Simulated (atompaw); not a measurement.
PBE PAW (atompaw) dataset for copper (Cu), scalar-relativistic all-electron reference.

```
Element                 : Cu
Generator               : atompaw 4.2.0.5
Type                    : PAW
Functional              : PBE
Relativity              : scalar-relativistic
Frozen core             : [Ar]
Valence charge          : 11
Reference configuration : 3d10 4s1 4p0
Partial waves           : 4s (bound): rc 3.00 bohr; 4s channel at 0.45 Ry: rc 2.65 bohr; 4p (bound, empty): rc 3.00 bohr; 4p channel at 3 Ry: rc 3.00 bohr; 3d (bound): rc 0.75 bohr; 3d channel at 3.25 Ry: rc 0.75 bohr; 4f channel at -0.15 Ry: rc 3.00 bohr
Local potential         : ultrasoft scheme with l = 4 at 0 Ry, radius 2.60 bohr
Core correction         : smooth core density matched at 1.75 bohr
Augmentation charge     : sinc compensation charge, radius 2.40 bohr; PAW radius 3.00 bohr; waves and projectors: custom rrkj gramschmidtortho
```

All-electron outer shells of the reference configuration (PBE, scalar-relativistic, ld1.x):

| shell | level (eV) | outermost node (bohr) | outermost maximum (bohr) |
| --- | --- | --- | --- |
| 3s | -114.70 | 0.29 | 0.61 |
| 3p | -72.14 | 0.26 | 0.62 |
| 3d | -5.04 | – | 0.60 |
| 4s | -4.61 | 0.89 | 2.27 |
| 4p | -0.70 | 0.97 | 3.65 |

Task: Does the generator finish with these settings?

Result: No. atompaw 4.2.0.5 stopped with "atompaw: The overlap operator has at least one negative eigenvalue!": the overlap operator built from these waves and projectors is not positive definite.

Time and hardware: the atompaw run behind this lasted 4.8 s of wall time on one thread (processor not recorded).
